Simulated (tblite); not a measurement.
Parent: `[CH2:1]=[CH:2][c:3]1[n:4][c:5]([O:6][SiH3:7])[n:8][o:9]1` with C1–C2–C3–N4 0°, N4–C5–O6–Si7 0°, C4H6N2O2Si.

Computed geometry: GFN2-xTB, gas phase. One conformer each, not checked by frequencies here.

| coordinate of the parent | value |
| --- | --- |
| C1=C2 | 1.328 Å |
| C2–C3 | 1.441 Å |
| C3–N4 | 1.305 Å |
| N4–C5 | 1.362 Å |
| C5–O6 | 1.298 Å |
| O6–Si7 | 1.653 Å |
| C5–N8 | 1.309 Å |
| N8–O9 | 1.360 Å |
| C3–O9 | 1.339 Å |
| C1–C2–C3 | 122.4° |
| C2–C3–N4 | 128.5° |
| C2–C3–O9 | 119.6° |
| N4–C3–O9 | 111.9° |
| C3–N4–C5 | 102.9° |
| N4–C5–O6 | 122.9° |
| N4–C5–N8 | 113.3° |
| O6–C5–N8 | 123.7° |
| C5–O6–Si7 | 124.8° |
| C5–N8–O9 | 104.5° |
| C3–O9–N8 | 107.3° |

Question: How does the shared frame change in `[CH2:1]=[CH:2][c:3]1[n:4][c:5]([O:6][CH2:7][SiH3:8])[n:9][o:10]1` with C1–C2–C3–N4 -179°, N4–C5–O6–C7 180°, C5–O6–C7–Si8 180°, C5H8N2O2Si? Atoms pair as C1 = C1, C2 = C2, C3 = C3, N4 = N4, C5 = C5, O6 = O6, N8 = N9, O9 = O10 (parent first).

Answer: 
| parent | relative | value in the relative | change |
| --- | --- | --- | --- |
| C1=C2 | C1=C2 | 1.328 Å | 0.000 |
| C2–C3 | C2–C3 | 1.441 Å | 0.000 |
| C3–N4 | C3–N4 | 1.304 Å | -0.001 |
| N4–C5 | N4–C5 | 1.362 Å | 0.000 |
| C5–O6 | C5–O6 | 1.311 Å | +0.013 |
| C5–N8 | C5–N9 | 1.313 Å | +0.004 |
| N8–O9 | N9–O10 | 1.365 Å | +0.005 |
| C3–O9 | C3–O10 | 1.340 Å | +0.001 |
| C1–C2–C3 | C1–C2–C3 | 123.0° | +0.6 |
| C2–C3–N4 | C2–C3–N4 | 126.1° | -2.4 |
| C2–C3–O9 | C2–C3–O10 | 121.6° | +2.0 |
| N4–C3–O9 | N4–C3–O10 | 112.3° | +0.4 |
| C3–N4–C5 | C3–N4–C5 | 102.9° | 0.0 |
| N4–C5–O6 | N4–C5–O6 | 121.4° | -1.5 |
| N4–C5–N8 | N4–C5–N9 | 113.4° | +0.1 |
| O6–C5–N8 | O6–C5–N9 | 125.3° | +1.6 |
| C5–N8–O9 | C5–N9–O10 | 104.5° | 0.0 |
| C3–O9–N8 | C3–O10–N9 | 106.9° | -0.4 |

Of the parent's bonds, C5–O6 changes most (+0.013 Å). Bonds of the relative outside the shared frame: O6–C7 1.430, C7–Si8 1.908 Å.

Question: How does the shared frame change in `[CH2:1]=[CH:2][c:3]1[n:4][c:5]([O:6][SiH2:7][NH2:8])[n:9][o:10]1` with C1–C2–C3–N4 0°, N4–C5–O6–Si7 -179°, C5–O6–Si7–N8 -45°, O6–Si7–N8–H 180° and 41°, C4H7N3O2Si? Atoms pair as C1 = C1, C2 = C2, C3 = C3, N4 = N4, C5 = C5, O6 = O6, Si7 = Si7, N8 = N9, O9 = O10 (parent first).

Answer: 
```tsv
parent	relative	value in the relative	change
C1=C2	C1=C2	1.328 Å	0.000
C2–C3	C2–C3	1.441 Å	0.000
C3–N4	C3–N4	1.303 Å	-0.002
N4–C5	N4–C5	1.362 Å	0.000
C5–O6	C5–O6	1.293 Å	-0.005
O6–Si7	O6–Si7	1.656 Å	+0.003
C5–N8	C5–N9	1.314 Å	+0.005
N8–O9	N9–O10	1.365 Å	+0.005
C3–O9	C3–O10	1.340 Å	+0.001
C1–C2–C3	C1–C2–C3	122.1°	-0.3
C2–C3–N4	C2–C3–N4	128.1°	-0.4
C2–C3–O9	C2–C3–O10	119.6°	0.0
N4–C3–O9	N4–C3–O10	112.3°	+0.4
C3–N4–C5	C3–N4–C5	103.1°	+0.2
N4–C5–O6	N4–C5–O6	121.9°	-1.0
N4–C5–N8	N4–C5–N9	113.0°	-0.3
O6–C5–N8	O6–C5–N9	125.1°	+1.4
C5–O6–Si7	C5–O6–Si7	127.7°	+2.9
C5–N8–O9	C5–N9–O10	104.8°	+0.3
C3–O9–N8	C3–O10–N9	106.8°	-0.5
```

Of the parent's bonds, C5–O6, C5–N8 and N8–O9 change most and about equally (-0.005 to +0.005 Å). Bonds of the relative outside the shared frame: Si7–N8 1.714 Å. Point group Cs → C1.

Question: How does the shared frame change in `[CH2:1]=[CH:2][c:3]1[n:4][c:5]([CH2:6][O:7][SiH3:8])[n:9][o:10]1` with C1–C2–C3–N4 2°, N4–C5–C6–O7 -41°, C5–C6–O7–Si8 33°, C5H8N2O2Si? Atoms pair as C1 = C1, C2 = C2, C3 = C3, N4 = N4, C5 = C5, N8 = N9, O9 = O10 (parent first).

Answer: 
```json
{"parent": "C1=C2", "relative": "C1=C2", "value in the relative": "1.328 Å", "change": "0.000"}
{"parent": "C2–C3", "relative": "C2–C3", "value in the relative": "1.440 Å", "change": "-0.001"}
{"parent": "C3–N4", "relative": "C3–N4", "value in the relative": "1.307 Å", "change": "+0.002"}
{"parent": "N4–C5", "relative": "N4–C5", "value in the relative": "1.355 Å", "change": "-0.007"}
{"parent": "C5–N8", "relative": "C5–N9", "value in the relative": "1.305 Å", "change": "-0.004"}
{"parent": "N8–O9", "relative": "N9–O10", "value in the relative": "1.359 Å", "change": "-0.001"}
{"parent": "C3–O9", "relative": "C3–O10", "value in the relative": "1.341 Å", "change": "+0.002"}
{"parent": "C1–C2–C3", "relative": "C1–C2–C3", "value in the relative": "121.7°", "change": "-0.7"}
{"parent": "C2–C3–N4", "relative": "C2–C3–N4", "value in the relative": "127.8°", "change": "-0.7"}
{"parent": "C2–C3–O9", "relative": "C2–C3–O10", "value in the relative": "120.6°", "change": "+1.0"}
{"parent": "N4–C3–O9", "relative": "N4–C3–O10", "value in the relative": "111.6°", "change": "-0.3"}
{"parent": "C3–N4–C5", "relative": "C3–N4–C5", "value in the relative": "103.4°", "change": "+0.5"}
{"parent": "N4–C5–N8", "relative": "N4–C5–N9", "value in the relative": "113.0°", "change": "-0.3"}
{"parent": "C5–N8–O9", "relative": "C5–N9–O10", "value in the relative": "105.1°", "change": "+0.6"}
{"parent": "C3–O9–N8", "relative": "C3–O10–N9", "value in the relative": "106.9°", "change": "-0.4"}
```

Of the parent's bonds, N4–C5 changes most (-0.007 Å). Bonds of the relative outside the shared frame: C5–C6 1.485, C6–O7 1.384, O7–Si8 1.627 Å. Point group Cs → C1.

Question: How does the shared frame change in `[CH2:1]=[CH:2][c:3]1[n:4][c:5]([SiH2:6][O:7][SiH3:8])[n:9][o:10]1` with C1–C2–C3–N4 0°, N4–C5–Si6–O7 -31°, C5–Si6–O7–Si8 22°, C4H8N2O2Si2? Atoms pair as C1 = C1, C2 = C2, C3 = C3, N4 = N4, C5 = C5, N8 = N9, O9 = O10 (parent first).

Answer: 
| parent | relative | value in the relative | change |
| --- | --- | --- | --- |
| C1=C2 | C1=C2 | 1.328 Å | 0.000 |
| C2–C3 | C2–C3 | 1.442 Å | +0.001 |
| C3–N4 | C3–N4 | 1.304 Å | -0.001 |
| N4–C5 | N4–C5 | 1.363 Å | +0.001 |
| C5–N8 | C5–N9 | 1.304 Å | -0.005 |
| N8–O9 | N9–O10 | 1.364 Å | +0.004 |
| C3–O9 | C3–O10 | 1.342 Å | +0.003 |
| C1–C2–C3 | C1–C2–C3 | 121.8° | -0.6 |
| C2–C3–N4 | C2–C3–N4 | 127.9° | -0.6 |
| C2–C3–O9 | C2–C3–O10 | 120.2° | +0.6 |
| N4–C3–O9 | N4–C3–O10 | 111.9° | 0.0 |
| C3–N4–C5 | C3–N4–C5 | 103.7° | +0.8 |
| N4–C5–N8 | N4–C5–N9 | 112.2° | -1.1 |
| C5–N8–O9 | C5–N9–O10 | 105.8° | +1.3 |
| C3–O9–N8 | C3–O10–N9 | 106.3° | -1.0 |

Of the parent's bonds, C5–N8 and N8–O9 change most and about equally (-0.005 to +0.004 Å). Bonds of the relative outside the shared frame: C5–Si6 1.882, Si6–O7 1.613, O7–Si8 1.629 Å. Point group Cs → C1.

Run times: 5 timed runs behind this (GFN2-xTB geometry optimisation; inputs of 15 to 18 atoms) took 0.29 to 2.1 s of wall time each (median 1.4 s), on one thread of Arm Neoverse N1. The hosts were shared with other jobs.
